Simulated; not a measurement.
## One elementary step

Start structure (CH₈BNO₂, closed shell), relaxed at PBE0-D4/def2-TZVP:

```xyz
13
angstrom
B -0.6588 0.7460 -0.6960
N -0.5909 -0.1489 0.3949
C 0.0003 -1.4593 0.4166
O -0.0918 0.5075 -1.9280
O -1.3216 1.9334 -0.5101
H 1.7492 0.8043 1.4180
H 2.4307 0.8438 1.7237
H -1.0940 0.1093 1.2267
H 0.7821 -1.5408 -0.3440
H 0.4893 -1.6555 1.3745
H -0.7231 -2.2640 0.2359
H 0.3334 -0.3468 -2.0081
H -1.3048 2.4709 -1.3041
```

The step: CH₆BNO₂ ([CH3][NH][B]([OH])[OH]) + H₂ → BH₃O₂ ([OH][BH][OH]) + CH₅N ([CH3][NH2]) (still joined by a long B–N bond); bonds formed: B1–H7, N2–H6; bonds broken: H6–H7; bonds weakened to dative contacts: B1–N2. Basis: def2-TZVPP and def2-QZVPP; cores frozen in the correlated methods. Extrapolation: Hartree–Fock as exp(−7.88 √X), correlation as X^−2.97. Energies below are by CCSD(T) at an estimated basis limit (MP2 extrapolated from triple and quadruple zeta, plus CCSD(T) − MP2 in triple zeta).

**Question.** What are the electronic barrier and the energy of the step, from the start structure to the end structure? (Judge from chemistry; the value comes from the calculation.)

**Answer.** By the calculation: Barrier 2.240 eV; step energy 0.412 eV (uphill); reverse barrier, their difference, 1.828 eV. Barrier and step energy count from the start structure, the reverse barrier from the end structure.

The saddle point: One imaginary mode of 1516i cm⁻¹.
```
 pair  start (Å)  saddle (Å)  end (Å)
B1–H7       3.93        1.53     1.23
N2–H6       2.73        1.30     1.02
B1–N2       1.41        1.57     1.68
H6–H7       0.75        1.05     2.58
```

Zero-point energy (harmonic, PBE0-D4): ZPE is 2.752 eV at the start and 2.812 eV at the saddle, so the barrier goes from 2.240 to 2.300 eV.

T1 diagnostic: at most 0.012.

Labels in which every atom is bracketed show which atoms are joined, not bond orders.

For scale, one of the runs: CCSD(T)/def2-TZVPP, 267 basis functions, launched by `dft run in.yaml --threads 8 --pin off --events-out ev --progress --plain --max-ram 19148MiB`. The run took 69 s on 8 CPU threads of a Oxide Virtual Turin-like (shared host), with 7.4 GiB of host memory at its peak.
